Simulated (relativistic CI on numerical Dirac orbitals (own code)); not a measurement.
Calculated levels, Cm XXXVII

Calculated at this level of theory: Dirac-Coulomb-Breit CI, orbitals from a KLI potential per configuration, model QED, unscaled Slater integrals (own radial code, finite nucleus).

Configurations in the expansion (outside the closed core [Kr]): 4d¹⁰4f¹⁴, 4d¹⁰4f¹³5s, 4d¹⁰4f¹²5s², 4d¹⁰4f¹³5p, 4d¹⁰4f¹²5s5p, 4d¹⁰4f¹³5d, 4d¹⁰4f¹²5p², 4d¹⁰4f¹²5s5d, 4d⁹4f¹⁴5s, 4d⁹4f¹³5s², 4d¹⁰4f¹²5p5d, 4d¹⁰4f¹³5f, 4d⁹4f¹³5s5p, 4d⁹4f¹⁴5p, 4d¹⁰4f¹³6s, 4d¹⁰4f¹²5d². Levels of other configurations are missing.

```tsv
No.	Configuration	Term	J	E (Ry)	%	Next component (%)	jj configuration (%)
1	4d¹⁰4f¹⁴	¹S	0	0.0000	100		closed (100)
2	4d¹⁰4f¹³5s	³F°	4	15.2494	100		4f7/2^7 5s (100)
3	4d¹⁰4f¹³5s	¹F°	3	15.3189	51	49 ³F°	4f7/2^7 5s (100)
4	4d¹⁰4f¹³5s	³F°	2	16.3508	100		4f5/2^5 4f7/2^8 5s (100)
5	4d¹⁰4f¹³5s	³F°	3	16.4108	51	49 ¹F°	4f5/2^5 4f7/2^8 5s (100)
6	4d¹⁰4f¹³5p	³D	3	20.9429	57	28 ³F	4f7/2^7 5p1/2 (100)
7	4d¹⁰4f¹³5p	³G	4	21.0001	43	34 ¹G	4f7/2^7 5p1/2 (100)
8	4d¹⁰4f¹³5p	³G	3	22.0610	75	18 ¹F	4f5/2^5 4f7/2^8 5p1/2 (100)
9	4d¹⁰4f¹³5p	³F	2	22.1562	42	33 ¹D	4f5/2^5 4f7/2^8 5p1/2 (100)
10	4d¹⁰4f¹³5p	³G	5	28.2952	100		4f7/2^7 5p3/2 (100)
11	4d¹⁰4f¹³5p	¹D	2	28.3101	52	46 ³D	4f7/2^7 5p3/2 (99)
12	4d¹⁰4f¹³5p	¹F	3	28.4262	43	39 ³D	4f7/2^7 5p3/2 (100)
13	4d¹⁰4f¹³5p	³F	4	28.5490	72	24 ¹G	4f7/2^7 5p3/2 (100)
14	4d¹⁰4f¹³5p	³D	1	29.2638	100		4f5/2^5 4f7/2^8 5p3/2 (100)
15	4d¹⁰4f¹³5p	³G	4	29.4528	53	42 ¹G	4f5/2^5 4f7/2^8 5p3/2 (100)
16	4d¹⁰4f¹³5p	³F	2	29.5350	56	30 ³D	4f5/2^5 4f7/2^8 5p3/2 (99)
17	4d¹⁰4f¹³5p	³F	3	29.6316	49	26 ¹F	4f5/2^5 4f7/2^8 5p3/2 (100)
18	4d¹⁰4f¹²5s²	³H	6	31.1747	94	5 ¹I	4f7/2^6 (97)
19	4d¹⁰4f¹²5s²	³F	4	31.3088	60	35 ¹G	4f7/2^6 (99)
20	4d¹⁰4f¹²5s²	¹D	2	31.7578	52	24 ³F	4f7/2^6 (96)
21	4d¹⁰4f¹²5s²	³H	5	32.2294	99		4f5/2^5 4f7/2^7 (99)
22	4d¹⁰4f¹²5s²	³F	4	32.3850	35	35 ¹G	4f5/2^5 4f7/2^7 (99)
23	4d¹⁰4f¹²5s²	³F	3	32.4247	99		4f5/2^5 4f7/2^7 (99)
24	4d¹⁰4f¹²5s²	³P	0	32.4883	66	33 ¹S	4f7/2^6 (94)
25	4d¹⁰4f¹²5s²	³P	2	32.8298	57	42 ³F	4f5/2^5 4f7/2^7 (91)
26	4d¹⁰4f¹²5s²	¹I	6	32.9385	94	5 ³H	4f5/2^5 4f7/2^7 (97)
27	4d¹⁰4f¹²5s²	³P	1	33.1112	99		4f5/2^5 4f7/2^7 (99)
28	4d¹⁰4f¹²5s²	³H	4	33.4125	67	29 ¹G	4f5/2^4 4f7/2^8 (99)
29	4d¹⁰4f¹²5s²	¹D	2	33.8335	47	33 ³F	4f5/2^4 4f7/2^8 (94)
30	4d¹⁰4f¹²5s²	¹S	0	34.8460	66	33 ³P	4f5/2^4 4f7/2^8 (94)
```

Energies count from the lowest computed level; ° marks odd parity. Filled j subshells are mostly left out of the jj labels.

The mean weight of the leading LS term, summed over parents, in these 30 levels is 69 %, and that of the leading jj configuration (from the same eigenvectors) 98 %, so jj coupling describes them better and the LS labels are nominal.

At this charge energies of transitions that change n are usually good to better than 1 %, and those within a shell (Δn = 0) to a few per cent.

LS names give the leading component of a level, which can be under half, so a name can repeat, a term be missing and a line seem to break the LS rules.

Run time: the calculation behind this needed 3.3 s on one thread (processor not recorded).
